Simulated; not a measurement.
Question: Coherent X-ray form factor from a spherical all-electron density. All-electron calculation, Dirac Kohn-Sham, PBE, spin-unpolarised, spherical densities, finite nucleus; Fermi nuclear charge, rms radius of each element as measured or else 0.836 A^(1/3) + 0.57 fm. Program: a radial shooting solver on a logarithmic mesh with Libxc functionals.

| sin(theta)/lambda (1/angstrom) | f0 (electrons) |
|---|---|
| 0.05 | 86.485 |
| 0.1 | 82.869 |
| 0.15 | 78.614 |
| 0.2 | 74.371 |
| 0.25 | 70.278 |
| 0.3 | 66.407 |
| 0.4 | 59.511 |
| 0.5 | 53.648 |
| 0.6 | 48.556 |
| 0.8 | 40.229 |
| 1 | 33.905 |
| 1.25 | 27.792 |
| 1.5 | 23.016 |
| 2 | 16.900 |

The species is in the configuration that NIST lists as its ground one. Which atom or ion scatters so?

Answer: The actinium ion Ac+, [Rn] 7s2. Extrapolating in s^2 from the first two rows gives f0(0) = 87.7, near the electron count 88; among species with that count, the fall with angle is slower the higher Z, and the table is that of Z = 89; from so few rows the species is fixed only to a neighbour or two.

Run time: the calculation behind this took 0.18 s of wall time on one thread (processor not recorded).
